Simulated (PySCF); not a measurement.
C4H10BO2, charge +1, singlet, geometry from GFN2-xTB (a state made from the parent by changing its charge). Base run: CAMB3LYP/6-31G run with PySCF.

Here is a job for PySCF.
```python
from pyscf import gto, scf, dft

mol = gto.Mole()
mol.atom = '''
    C     3.08816352    0.52188697    0.40941186
    C     2.49696356   -0.74970514   -0.16352608
    O     1.08456155   -0.63337810   -0.34427484
    B    -0.01691134   -0.08560549   -0.34755092
    O    -1.12552942    0.42599798   -0.49767055
    C    -2.51771601    0.64465589   -0.26296482
    C    -3.02515910   -0.20295747    0.88541441
    H     2.91638472    1.36473831   -0.25548397
    H     2.66344998    0.74489984    1.38502704
    H     4.16006899    0.38716791    0.52409368
    H     2.65161723   -1.60183455    0.50511035
    H     2.91492336   -0.97873443   -1.14839874
    H    -2.62968405    1.71286070   -0.05435373
    H    -3.02913989    0.40056828   -1.19890596
    H    -2.89600898   -1.26159596    0.67423300
    H    -2.50799471    0.04201753    1.80978964
    H    -4.08482880   -0.00630072    1.02219428
'''
mol.basis = '6-31g'
mol.charge = 1
mol.verbose = 5
mol.build()

mf = dft.RKS(mol)
mf.xc = 'camb3lyp'
mf.kernel()
```

Variants of this job, named by their change:

```json
[
 {"change": "base", "ΔE vs base (mEh)": "0.000", "grid points": "196768", "electrons on the grid": "54.00003"},
 {"change": "grids.atom_grid = (99, 590)", "ΔE vs base (mEh)": "0.003", "grid points": "550776", "electrons on the grid": "54.00000"},
 {"change": "grids.prune = dft.gen_grid.sg1_prune", "ΔE vs base (mEh)": "-0.019", "grid points": "87592", "electrons on the grid": "54.00014"},
 {"change": "grids.atom_grid = (75, 302)", "ΔE vs base (mEh)": "0.000", "grid points": "247064", "electrons on the grid": "54.00003"},
 {"change": "grids.level = 5", "ΔE vs base (mEh)": "0.003", "grid points": "536432", "electrons on the grid": "54.00000"},
 {"change": "grids.level = 0", "ΔE vs base (mEh)": "-51.744", "grid points": "13808", "electrons on the grid": "54.03208"},
 {"change": "grids.prune = off", "ΔE vs base (mEh)": "0.000", "grid points": "309552", "electrons on the grid": "54.00002"},
 {"change": "grids.atom_grid = (150, 974)", "ΔE vs base (mEh)": "0.003", "grid points": "1377144", "electrons on the grid": "54.00000"},
 {"change": "grids.level = 7", "ΔE vs base (mEh)": "0.003", "grid points": "1107608", "electrons on the grid": "54.00000"},
 {"change": "grids.atom_grid = (30, 110)", "ΔE vs base (mEh)": "-0.123", "grid points": "41856", "electrons on the grid": "54.00094"},
 {"change": "grids.atom_grid = (50, 194)", "ΔE vs base (mEh)": "-0.007", "grid points": "112152", "electrons on the grid": "54.00005"}
]
```
